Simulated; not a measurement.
Reactions of `CBC[SiH2]F`.

Isolated molecules relaxed with PBE0-D4/def2-TZVP; ΔE leaves out vibrations. CBS: MP2 limit from def2 TZ/QZ plus the TZ coupled-cluster correction, frozen cores. This one scheme is used for every species. Functionals use def2-TZVPP. B3LYP here is the variant with VWN-RPA as its local correlation; programs differ in this. Open shells (•) are unrestricted, without spin–orbit coupling. For Ga, Se outer-core shells are correlated without core-valence functions, which leaves a few kJ/mol of doubt a bond. Scalar relativity is left out up to krypton. One conformer a species, not always the lowest.

```tsv
reaction	CCSD/CBS(def2) (eV)	B3LYP-D4 (eV)	PBE-D4 (eV)	CCSD(T)/CBS(def2) (eV)
`CBC[SiH2]F` + `CC[O][GaH][F]` → `CC[O][Ga]([CH3])[F]` + `BC[SiH2]F`	0.07	0.14	0.17	0.07
`CBC[SiH2]F` + H–F → `CBCF` + `F[SiH3]`	1.28	1.14	1.22	1.32
`CBC[SiH2]F` + `NBO` → `NBOC[SiH2]F` + `BC`	1.47	1.41	1.50	1.48
`CBC[SiH2]F` + `C[SiH2]O` → `C[SiH2]O[SiH2]F` + `CBC`	-1.20	-1.20	-1.01	-1.17
`CBC[SiH2]F` → `CB(C)[SiH2]F`	0.44	0.40	0.33	0.44
`CBC[SiH2]F` + H₂Se → `F[SiH2][SeH]` + `CBC`	-0.48	-0.46	-0.48	-0.47
`CBC[SiH2]F` → `[CH2]BC`• + `F[SiH2]`•	3.93	3.78	3.85	4.04
`CBC[SiH2]F` + `NBN` → `CBBN` + `NC[SiH2]F`	2.44	2.43	2.37	2.45
`CBC[SiH2]F` → `CBC` + `F[SiH]`	2.30	2.23	2.29	2.34
`CBC[SiH2]F` → `B[Si](C)(C)F`	0.51	0.53	0.52	0.52
```

Largest T1 diagnostic: 0.015, for `F[SiH]`.

Wall-clock times of runs on species here (2 to 14 atoms): PBE-D4/def2-TZVPP single point (23 runs), 0.2 to 4.6 s each on 2 to 4 threads, plus one NVIDIA H100 GPU for 2 of the runs; PBE0-D4/def2-TZVP vibrational analysis (20 runs), 1.2 s to 4.7 min each on 2 to 4 threads. They ran on various AMD EPYC, Arm Neoverse and Intel Xeon processors (where recorded). Some hosts and some GPUs were shared, so the times are rough. The program was a development build.
